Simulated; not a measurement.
Reaction (substitution at a C–Si bond): `CO[SiH2]CS` + `OB[SiH3]` → `[SiH3]BOCS` + `CO[SiH3]`

Isolated molecules relaxed with PBE0-D4/def2-TZVP; ΔE leaves out vibrations. CBS: MP2 limit from def2 TZ/QZ plus the TZ coupled-cluster correction, frozen cores. DFT in def2-TZVPP. B3LYP here is the variant with VWN-RPA as its local correlation; programs differ in this. Each species was taken in one conformer, which may not be the lowest.

```json
{"level": "B3LYP-D4", "ΔE (kcal/mol)": "18.4", "difference from CCSD(T)/CBS": "-1.7"}
{"level": "ωB97M-V", "ΔE (kcal/mol)": "20.0", "difference from CCSD(T)/CBS": "-0.1"}
{"level": "r2SCAN", "ΔE (kcal/mol)": "19.5", "difference from CCSD(T)/CBS": "-0.6"}
{"level": "PBE0", "ΔE (kcal/mol)": "19.5", "difference from CCSD(T)/CBS": "-0.6"}
{"level": "HF/def2-TZVPP", "ΔE (kcal/mol)": "16.7", "difference from CCSD(T)/CBS": "-3.4"}
{"level": "MP2/def2-TZVPP", "ΔE (kcal/mol)": "20.7", "difference from CCSD(T)/CBS": "0.6"}
{"level": "CCSD/def2-TZVPP", "ΔE (kcal/mol)": "19.1", "difference from CCSD(T)/CBS": "-1.0"}
{"level": "HF/CBS(def2)", "ΔE (kcal/mol)": "16.6", "difference from CCSD(T)/CBS": "-3.5"}
{"level": "MP2/CBS(def2)", "ΔE (kcal/mol)": "21.7", "difference from CCSD(T)/CBS": "1.6"}
{"level": "CCSD/CBS(def2)", "ΔE (kcal/mol)": "20.1", "difference from CCSD(T)/CBS": "0.0"}
{"level": "CCSD(T)/CBS", "ΔE (kcal/mol)": "20.1", "difference from CCSD(T)/CBS": "0"}
```

Largest T1 diagnostic among the species: 0.014.

The D4 term adds +1.0 kcal/mol with B3LYP and +0.5 kcal/mol with PBE0; it sums over pairs of atoms, weighted by their polarisabilities, and B3LYP, whose exchange is more repulsive, gets the larger term. From PBE to PBE0 (25 % exact exchange), in def2-TZVPP and without D4, ΔE moves by +1.0 kcal/mol.

CCSD(T)/CBS has its own doubt, a few kJ/mol and more with outer-core shells, so smaller differences from it don't rank the levels.

Wall times of runs on species here (8 to 13 atoms): PBE0-D4/def2-TZVPP single point (4 runs), 1.9 to 3.9 s each; B3LYP-D4/def2-TZVPP single point (4 runs), 2.6 to 6.5 s each; B97M-V/def2-TZVPP single point (3 runs), 7 to 12 s each; PBE0-D4/def2-TZVP relaxation (4 runs), 15 to 55 s each; PBE0-D4/def2-TZVP vibrational analysis (3 runs), 57 s to 3.5 min each; CCSD(T)/def2-TZVPP single point (4 runs), 23 s to 4 min each. They ran on 2 to 4 threads of Arm Neoverse V1 (where recorded). Some hosts were shared, and the program was a development build.
